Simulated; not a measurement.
Results of a calculation; reference values are marked as such.
Pu22+, configuration [Xe] 4f14 5d4. Code: a radial shooting solver on a logarithmic mesh with Libxc functionals. Model: non-relativistic Kohn-Sham, LDA (Slater exchange, Perdew-Wang correlation), spin-unpolarised, spherical densities, point nucleus; relativity is left out, which matters for an element this heavy.

Unscreened Slater integrals over Kohn-Sham orbitals (hartree). Empty in this configuration: 6s.

\begin{tabular}{lr}
integral & value \\ \hline
F0(5d,5d) & 1.1972 \\
F2(5d,5d) & 0.63910 \\
F4(5d,5d) & 0.44208 \\
F0(5d,5p) & 1.2285 \\
F2(5d,5p) & 0.65787 \\
G1(5d,5p) & 0.83509 \\
G3(5d,5p) & 0.53438 \\
F0(5d,5s) & 1.2428 \\
G2(5d,5s) & 0.65163 \\
F0(5d,4f) & 1.4987 \\
F2(5d,4f) & 0.43873 \\
F4(5d,4f) & 0.21995 \\
G1(5d,4f) & 0.12444 \\
G3(5d,4f) & 0.13369 \\
G5(5d,4f) & 0.11315 \\
F0(5d,6s) & 0.88001 \\
G2(5d,6s) & 0.10676 \\
F0(5p,5p) & 1.2636 \\
F2(5p,5p) & 0.68437 \\
F0(5p,5s) & 1.2795 \\
G1(5p,5s) & 0.88957 \\
F0(5p,4f) & 1.5612 \\
F2(5p,4f) & 0.48070 \\
G2(5p,4f) & 0.13687 \\
G4(5p,4f) & 0.13025 \\
F0(5p,6s) & 0.89067 \\
G1(5p,6s) & 0.087028 \\
F0(5s,5s) & 1.2963 \\
F0(5s,4f) & 1.5922 \\
G3(5s,4f) & 0.14030 \\
F0(5s,6s) & 0.89550 \\
G0(5s,6s) & 0.061886 \\
F0(4f,4f) & 2.7428 \\
F2(4f,4f) & 1.4300 \\
F4(4f,4f) & 0.92720 \\
F6(4f,4f) & 0.67637 \\
F0(4f,6s) & 0.99802 \\
G3(4f,6s) & 0.043950 \\
F0(6s,6s) & 0.75543 \\
\end{tabular}

Derived for the open shells (J is the average intra-shell exchange parameter used in DFT+U). 5d: Racah B = F2/49 - 5 F4/441 = 0.008031 hartree, C = 35 F4/441 = 0.03509 hartree, C/B = 4.37, F4/F2 = 0.692, J = (F2 + F4)/14 = 0.07723 hartree.

Run time: the calculation behind this took 0.12 s of wall time on one thread (processor not recorded).
